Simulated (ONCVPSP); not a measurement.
**Building the ONCV potential for chromium (Cr) (PBEsol, scalar-relativistic).**

chromium, optimised norm-conserving Vanderbilt (ONCV), made with ONCVPSP 4.0.1 (PBEsol, scalar-relativistic). Core [Ne], reference 3s2 3p6 3d5 4s1. Waves: 3s+4s: rc 1.75 bohr, ncon 4, nbas 7, qcut 8 1/bohr, 2 projectors; 3p: rc 1.50 bohr, ncon 4, nbas 7, qcut 9.3 1/bohr, 1 projector; 3d: rc 1.30 bohr, ncon 4, nbas 9, qcut 12.9 1/bohr, 2 projectors, debl 3.7 Ha. Local part: polynomial inside 0.90 bohr (lpopt 5, dvloc0 4 Ha). Core correction: none.

All-electron outer shells of the reference configuration (PBEsol, scalar-relativistic, ld1.x):

```csv
shell,level (eV),outermost node (bohr),outermost maximum (bohr)
2p,-560.29,–,0.20
3s,-73.77,0.36,0.78
3p,-45.34,0.33,0.80
4s,-4.02,1.12,2.74
3d,-2.93,–,0.84
```

Problem. Does the generator finish with these settings?

Solution. Yes, a potential is produced and its reference levels are reproduced.

Problem. Estimate the cutoffs (Ha) at which the residual kinetic energy of the hardest occupied pseudo-wave falls to 1 and 0.1 mHa per electron.

Solution. 57 Ha and 66 Ha.

Problem. What does a ghost test show?

Solution. No bound ghost flagged; no localised positive-energy state flagged.

Problem. Which valence shell sets the plane-wave cutoff?

Solution. 3d: 57 Ha for 1 mHa per electron, against 27 Ha for 3p.

Its largest configuration-test error is +7.5 meV (3s2 3p6 3d5 4s0 4p1). 1 of 4 tests not solved or not reliable.

The ONCVPSP run behind this took 3.7 s of wall time on one thread (processor not recorded).
